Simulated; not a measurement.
Results at the PBE0-D4/def2-TZVP geometry: HOMO energy (PBE0/def2-TZVPP) -7.98 eV; HOMO–LUMO gap (PBE/def2-TZVPP) 5.05 eV; HOMO–LUMO gap (ωB97M-V/def2-TZVPP) 12.12 eV.

Each molecule was computed in one conformer, which needn't be the lowest.

(1) Which molecule gave them?
A. `C=NC(F)O[SiH3]`
B. `CC(=S)C(C)F`
C. `C#CB(C)CCl`
D. `O=CNC(F)[SiH3]`

Results:

(1) D. The others give `C#CB(C)CCl`: -7.87, 3.95, 10.39; `C=NC(F)O[SiH3]`: -8.26, 4.41, 11.57; `CC(=S)C(C)F`: -6.58, 2.26, 8.78.

Wall times of runs on species here: PBE0-D4/def2-TZVP relaxation (4 runs), 12 to 67 s each. They ran on 2 to 4 threads of various AMD EPYC and Arm Neoverse processors, plus one NVIDIA H100 GPU for one of the runs. Shared hosts and GPUs; development build.
